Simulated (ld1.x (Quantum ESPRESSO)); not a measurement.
## iron: TM pseudisation with PBE, scalar-relativistic reference atom.

ld1.x (Quantum ESPRESSO) 7.5 was run on this input:

```
&input
   title='Fe', zed=26., rel=1, dft='PBE', iswitch=3,
   config='[Ar] 3d6 4s1 4p0',
   nld=3, rlderiv=3.00, eminld=-3.0, emaxld=5.0, deld=0.02
 /
 &inputp
   pseudotype=2, tm=.true., lloc=0,
   nlcc=.true., rcore=0.45,
   file_pseudopw='Fe.UPF', file_wfcaegen='ae.wfc', file_wfcncgen='nc.wfc', file_beta='beta', file_chi='chi'
 /
3
4P  2  1   0.00   0.00  2.75  2.75  0.0
3D  3  2   6.00   0.00  0.90  0.90  0.0
4S  1  0   1.00   0.00  2.30  2.30  0.0
 &test
   configts(1)='3d6 4s1 4p0'
 /
```

Command:

```bash
ld1.x < Fe.in > Fe.out
```

Resulting log (shortened: banner, matrices, multipoles, cross overlaps and the repeated all-electron block are left out):

```
Program LD1 v.7.5
     --------------------------- All-electron run ----------------------------

     Fe
     scalar relativistic calculation

     atomic number is 26.00
     dft =PBE   lsd =0 sic =0 latt =0  beta=0.20 tr2=1.0E-14
     Exchange-correlation= PBE
                           (   1   4   3   4   0   0   0)
     mesh =1191 r(mesh) = 101.18024 a.u. xmin = -7.00 dx = 0.01250
     1 Ry =  13.60569312 eV, c = 137.03599908

     n l     nl                  e(Ry)          e(Ha)          e(eV)
     1 0     1S 1( 2.00)      -515.0429      -257.5214     -7007.5154
     2 0     2S 1( 2.00)       -60.8662       -30.4331      -828.1266
     2 1     2P 1( 6.00)       -51.9540       -25.9770      -706.8701
     3 0     3S 1( 2.00)        -7.5368        -3.7684      -102.5433
     3 1     3P 1( 6.00)        -5.0407        -2.5203       -68.5819
     3 2     3D 1( 6.00)        -1.1727        -0.5864       -15.9558
     4 0     4S 1( 1.00)        -0.9061        -0.4531       -12.3284
     4 1     4P 1( 0.00)        -0.5394        -0.2697        -7.3388

     final scf error:  4.8E-15 reached in  24 iterations

     Etot =   -2544.260749 Ry,   -1272.130374 Ha,  -34616.430970 eV

     Ekin =    2574.723778 Ry,    1287.361889 Ha,   35030.901602 eV
     Encl =   -6068.657761 Ry,   -3034.328881 Ha,  -82568.295171 eV
     Eh   =    1060.392015 Ry,     530.196007 Ha,   14427.368343 eV
     Exc  =    -110.718780 Ry,     -55.359390 Ha,   -1506.405744 eV

     normalization and overlap integrals

     s(1S/1S) =  1.000000  <r> =   0.0585  <r2> =    0.0046  r(max) =   0.0385
     s(2S/2S) =  1.000000  <r> =   0.2669  <r2> =    0.0841  r(max) =   0.2213
     s(2P/2P) =  1.000000  <r> =   0.2355  <r2> =    0.0682  r(max) =   0.1790
     s(3S/3S) =  1.000000  <r> =   0.8110  <r2> =    0.7595  r(max) =   0.6990
     s(3P/3P) =  1.000000  <r> =   0.8581  <r2> =    0.8689  r(max) =   0.7167
     s(3D/3D) =  1.000000  <r> =   1.1118  <r2> =    1.6372  r(max) =   0.7078
     s(4S/4S) =  1.000000  <r> =   2.7108  <r2> =    8.4179  r(max) =   2.2920
     s(4P/4P) =  1.000000  <r> =   3.4483  <r2> =   13.7228  r(max) =   2.8346

     ------------------------ End of All-electron run ------------------------

     --------------------- Generating NC pseudopotential ---------------------

      Generating local pot.: lloc=0, matching radius rcloc =   2.3000

      Computing core charge for nlcc:

       r > 0.45 : true rho core
       r < 0.45 : rho core = a sin(br)/r    a=  23.84  b=   4.68

      Integrated core pseudo-charge :   9.87

      Wfc   4P  rcut= 2.765  Using Troullier-Martins method

      Wfc   3D  rcut= 0.898  Using Troullier-Martins method

     ------------------- End of pseudopotential generation -------------------

     Computing logarithmic derivative in   2.99868
     Computing logarithmic derivative in   2.99868
     Computing the partial wave expansion
       no projector for channel:   0
     R is outside the sphere for l=    1 j= 0.00
     R is outside the sphere for l=    2 j= 0.00

     ---------------------- Testing the pseudopotential ----------------------

     Fe
     scalar relativistic calculation

     atomic number is 26.00   valence charge is  8.00
     dft =PBE   lsd =0 sic =0 latt =0  beta=0.20 tr2=1.0E-14
     mesh =1191 r(mesh) = 101.18024 xmin = -7.00 dx = 0.01250

     n l     nl             e AE (Ry)        e PS (Ry)    De AE-PS (Ry)
     3 2     3D   1( 6.00)       -1.17273       -1.17269       -0.00004
     1 0     4S   1( 1.00)       -0.90612       -0.90612        0.00000
     2 1     4P   1( 0.00)       -0.53939       -0.53939        0.00000

     eps = 3.8E-15  iter =  9

     Etot =   -2544.260749 Ry,   -1272.130374 Ha,  -34616.430970 eV
     Etotps =   -61.612361 Ry,     -30.806181 Ha,    -838.278877 eV

     Ekin =      81.159295 Ry,      40.579648 Ha,    1104.228466 eV
     Encl =     -54.435044 Ry,     -27.217522 Ha,    -740.626500 eV
     Ehrt =      35.511689 Ry,      17.755844 Ha,     483.161138 eV
     Ecxc =     -31.671013 Ry,     -15.835506 Ha,    -430.906082 eV
     (Ecc =     -19.109840 Ry,      -9.554920 Ha,    -260.002615 eV)
     Epseu=     -92.177288 Ry,     -46.088644 Ha,   -1254.135900 eV

     ---------------------- End of pseudopotential test ----------------------
```

Generation and configuration tests took about 1.6 s on one core of a shared server CPU.

Transferability test of the new file with ld1.x, input:

```
&input
   title='Fe', zed=26., rel=1, dft='PBE', iswitch=2,
   config='[Ar] 3d6 4s1 4p0'
 /
 &test
   file_pseudo='Fe.UPF', nconf=8,
   configts(1)='3d6 4s1 4p0',
   configts(2)='3d6 4s2 4p0',
   configts(3)='3d6 4s0 4p0',
   configts(4)='3d5 4s0 4p0',
   configts(5)='3d6 4s1 4p1',
   configts(6)='3d4 4s0 4p0',
   configts(7)='3d5 4s2 4p0',
   configts(8)='3d6 4s1.5 4p0'
 /
```

```bash
ld1.x < Fe.test.in > Fe.test.out
```

Pseudopotential blocks of its output, shortened (energy terms left out; the distinct warnings before each block abridged to one line each):

```
     BEWARE! Errors in PS-KS equations
     ---------------------- Testing the pseudopotential ----------------------

     n l     nl             e AE (Ry)        e PS (Ry)    De AE-PS (Ry)
     3 2     3D   1( 6.00)       -1.17273       -1.17269       -0.00004
     1 0     4S   1( 1.00)       -0.90612       -0.90612        0.00000
     2 1     4P   1( 0.00)       -0.53939       -0.53939        0.00000

     eps = 2.8E-15  iter =  9

     Etot =   -2544.260749 Ry,   -1272.130374 Ha,  -34616.430970 eV
     Etotps =   -61.612361 Ry,     -30.806180 Ha,    -838.278875 eV

     ---------------------- End of pseudopotential test ----------------------

          BEWARE! Errors in PS-KS equations
     ---------------------- Testing the pseudopotential ----------------------

     n l     nl             e AE (Ry)        e PS (Ry)    De AE-PS (Ry)
     3 2     3D   1( 6.00)       -0.55159       -0.55722        0.00563  !
     1 0     4S   1( 2.00)       -0.38894       -0.38812       -0.00082
     2 1     4P   1( 0.00)       -0.09741       -0.09718       -0.00023

     eps = 2.7E-15  iter = 14

     Etot =   -2544.902313 Ry,   -1272.451157 Ha,  -34625.159902 eV
     Etotps =   -62.253435 Ry,     -31.126718 Ha,    -847.001134 eV
     dEtot_ae =      -0.641565 Ry
     dEtot_ps =      -0.641074 Ry,   Delta E=      -0.000491 Ry

     ---------------------- End of pseudopotential test ----------------------

          BEWARE! Errors in PS-KS equations
     ---------------------- Testing the pseudopotential ----------------------

     n l     nl             e AE (Ry)        e PS (Ry)    De AE-PS (Ry)
     3 2     3D   1( 6.00)       -1.89018       -1.88577       -0.00442
     1 0     4S   1( 0.00)       -1.48462       -1.48791        0.00328
     2 1     4P   1( 0.00)       -1.05088       -1.05336        0.00248

     eps = 4.5E-15  iter = 16

     Etot =   -2543.069838 Ry,   -1271.534919 Ha,  -34600.227810 eV
     Etotps =   -60.419991 Ry,     -30.209996 Ha,    -822.055860 eV
     dEtot_ae =       1.190910 Ry
     dEtot_ps =       1.192370 Ry,   Delta E=      -0.001459 Ry

     ---------------------- End of pseudopotential test ----------------------

          ---------------------- Testing the pseudopotential ----------------------

     n l     nl             e AE (Ry)        e PS (Ry)    De AE-PS (Ry)
     3 2     3D   1( 5.00)       -3.17627       -3.26900        0.09272  !
     1 0     4S   1( 0.00)       -2.30054       -2.30930        0.00877  !
     2 1     4P   1( 0.00)       -1.77381       -1.77186       -0.00195

     eps = 5.8E-17  iter = 12

     Etot =   -2540.554477 Ry,   -1270.277238 Ha,  -34566.004573 eV
     Etotps =   -57.865185 Ry,     -28.932592 Ha,    -787.295947 eV
     dEtot_ae =       3.706272 Ry
     dEtot_ps =       3.747176 Ry,   Delta E=      -0.040904 Ry

     ---------------------- End of pseudopotential test ----------------------

          BEWARE! Errors in PS-KS equations
     ---------------------- Testing the pseudopotential ----------------------

     n l     nl             e AE (Ry)        e PS (Ry)    De AE-PS (Ry)
     3 2     3D   1( 6.00)       -0.67538       -0.68000        0.00462
     1 0     4S   1( 1.00)       -0.46745       -0.46713       -0.00032
     2 1     4P   1( 1.00)       -0.15585       -0.15571       -0.00015

     eps = 1.0E-15  iter = 18

     Etot =   -2544.600603 Ry,   -1272.300302 Ha,  -34621.054926 eV
     Etotps =   -61.952082 Ry,     -30.976041 Ha,    -842.901015 eV
     dEtot_ae =      -0.339855 Ry
     dEtot_ps =      -0.339721 Ry,   Delta E=      -0.000134 Ry

     ---------------------- End of pseudopotential test ----------------------

          BEWARE! Errors in PS-KS equations
     Warning: n=3, l=2 expected 0 nodes, found 1
     ---------------------- Testing the pseudopotential ----------------------

     n l     nl             e AE (Ry)        e PS (Ry)    De AE-PS (Ry)
     3 2     3D   1( 4.00)       -4.65799       -4.88703        0.22904  !
     1 0     4S   1( 0.00)       -3.21819       -3.25372        0.03552  !
     2 1     4P   1( 0.00)       -2.60769       -2.60614       -0.00155

     eps = 1.8E-15  iter =  7

     Etot =   -2536.652480 Ry,   -1268.326240 Ha,  -34512.915196 eV
     Etotps =   -53.803884 Ry,     -26.901942 Ha,    -732.039129 eV
     dEtot_ae =       7.608269 Ry
     dEtot_ps =       7.808477 Ry,   Delta E=      -0.200208 Ry

     ---------------------- End of pseudopotential test ----------------------

          BEWARE! Errors in PS-KS equations
     ---------------------- Testing the pseudopotential ----------------------

     n l     nl             e AE (Ry)        e PS (Ry)    De AE-PS (Ry)
     3 2     3D   1( 5.00)       -1.58249       -1.66578        0.08328  !
     1 0     4S   1( 2.00)       -1.03275       -1.02817       -0.00458
     2 1     4P   1( 0.00)       -0.62443       -0.61754       -0.00689  !

     eps = 3.1E-15  iter = 13

     Etot =   -2543.858154 Ry,   -1271.929077 Ha,  -34610.953398 eV
     Etotps =   -61.169039 Ry,     -30.584519 Ha,    -832.247173 eV
     dEtot_ae =       0.402594 Ry
     dEtot_ps =       0.443322 Ry,   Delta E=      -0.040728 Ry

     ---------------------- End of pseudopotential test ----------------------

          BEWARE! Errors in PS-KS equations
     ---------------------- Testing the pseudopotential ----------------------

     n l     nl             e AE (Ry)        e PS (Ry)    De AE-PS (Ry)
     3 2     3D   1( 6.00)       -0.84863       -0.85149        0.00286
     1 0     4S   1( 1.50)       -0.63870       -0.63807       -0.00062
     2 1     4P   1( 0.00)       -0.30701       -0.30671       -0.00031

     eps = 8.4E-15  iter = 13

     Etot =   -2544.646255 Ry,   -1272.323128 Ha,  -34621.676053 eV
     Etotps =   -61.997726 Ry,     -30.998863 Ha,    -843.522041 eV
     dEtot_ae =      -0.385507 Ry
     dEtot_ps =      -0.385366 Ry,   Delta E=      -0.000141 Ry

     ---------------------- End of pseudopotential test ----------------------
```
